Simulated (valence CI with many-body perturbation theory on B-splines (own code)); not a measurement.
# Sg³⁵⁺: calculated level list

Calculated by valence CI with perturbative core correlation (CI+MBPT): three valence electrons over a frozen Dirac-Fock core [Xe] 4f14, a basis of 7 s, 7 p, 8 d, 6 f, 4 g, 1 h functions for each j, with the one-electron correlation potential Σ1, the two-electron term Σ2, the three-electron term Σ3, Breit, model QED; selected CI, second order for the rest, scaled by the run's own slope (own B-spline code, finite nucleus).

No measured spectrum was set against this ion. As an estimate, large intervals hold to a few tenths of a per cent, small ones and those within an open d or f shell to about a per cent. Only levels of the ground parity were solved; by the run's estimate the other parity begins above the list, which can be wrong where configurations are misplaced.

Levels 1 to 19 of 19, with energies above the lowest level, (5d3/2^3) J=3/2. "Leading %" is the weight of the configuration and term that name the level; weights of strongly mixed levels are sums over their largest components and can fall short, so below about 35 % the name and the second component can differ from the true leading terms, or belong to a minority configuration. In the jj column 3d3/2^4 stands for four electrons in 3d with j = 3/2. Lifetimes count E1, E2, E3, M1 and M2 decay at the calculated energies, and are blank where another channel may lead or the interval is too uncertain; long ones can be off by a factor of two.

| No. | Configuration | Term | J | E (cm⁻¹) | Leading % | Second component | Lifetime | Leading jj |
| --- | --- | --- | --- | --- | --- | --- | --- | --- |
| 1 | 5d³ | ⁴F | 3/2 | 0 | 41 | 41 % 5d³ ²D |  | 5d3/2^3 (99 %) |
| 2 | 5d³ | ⁴F | 5/2 | 209760 | 80 | 18 % 5d³ ²D | 4.83 μs | 5d3/2^2 5d5/2 (99 %) |
| 3 | 5d³ | ⁴P | 3/2 | 222310 | 38 | 34 % 5d³ ⁴F | 6.19 μs | 5d3/2^2 5d5/2 (99 %) |
| 4 | 5d³ | ²G | 7/2 | 235410 | 50 | 28 % 5d³ ⁴F | 1.54 ms | 5d3/2^2 5d5/2 (99 %) |
| 5 | 5d³ | ²H | 9/2 | 235430 | 49 | 41 % 5d³ ²G | 9060 s | 5d3/2^2 5d5/2 (100 %) |
| 6 | 5d³ | ⁴P | 1/2 | 235430 | 57 | 43 % 5d³ ²P | 16.3 μs | 5d3/2^2 5d5/2 (100 %) |
| 7 | 5d³ | ²D | 5/2 | 290350 | 48 | 27 % 5d³ ⁴P | 56.6 μs | 5d3/2^2 5d5/2 (98 %) |
| 8 | 5d³ | ⁴F | 7/2 | 440790 | 70 | 27 % 5d³ ²G | 2.76 μs | 5d3/2 5d5/2^2 (99 %) |
| 9 | 5d³ | ⁴F | 9/2 | 453590 | 49 | 40 % 5d³ ²H | 4.70 μs | 5d3/2 5d5/2^2 (99 %) |
| 10 | 5d³ | ⁴P | 3/2 | 462490 | 40 | 37 % 5d³ ²D | 2.47 μs | 5d3/2 5d5/2^2 (100 %) |
| 11 | 5d³ | ²P | 1/2 | 469480 | 57 | 43 % 5d³ ⁴P | 3.67 μs | 5d3/2 5d5/2^2 (100 %) |
| 12 | 5d³ | ⁴P | 5/2 | 470720 | 47 | 31 % 5d³ ²D | 4.37 μs | 5d3/2 5d5/2^2 (98 %) |
| 13 | 5d³ | ²H | 11/2 | 476180 | 100 |  | 12.0 μs | 5d3/2 5d5/2^2 (100 %) |
| 14 | 5d³ | ²D | 5/2 | 494160 | 45 | 43 % 5d³ ²F | 7.52 μs | 5d3/2 5d5/2^2 (99 %) |
| 15 | 5d³ | ²F | 7/2 | 494610 | 76 | 22 % 5d³ ²G | 9.41 μs | 5d3/2 5d5/2^2 (99 %) |
| 16 | 5d³ | ²D | 3/2 | 541350 | 83 | 13 % 5d³ ²P | 5.15 μs | 5d3/2 5d5/2^2 (98 %) |
| 17 | 5d³ | ²G | 9/2 | 684290 | 48 | 40 % 5d³ ⁴F | 2.40 μs | 5d5/2^3 (99 %) |
| 18 | 5d³ | ²P | 3/2 | 713230 | 44 | 38 % 5d³ ²D | 2.30 μs | 5d5/2^3 (98 %) |
| 19 | 5d³ | ²D | 5/2 | 737420 | 58 | 21 % 5d³ ²F | 1.99 μs | 5d5/2^3 (98 %) |

The ionisation energy to 5d² ³F2 of the next ion comes out as 1182.9 eV (NIST: 1181 ± 5 eV (theoretical)). All 19 levels together are meant to be complete up to 766930 cm⁻¹.

Cost: the run behind this took 60 s of wall time on one thread of Arm Neoverse V1. The host was shared with other jobs, which can slow a run.
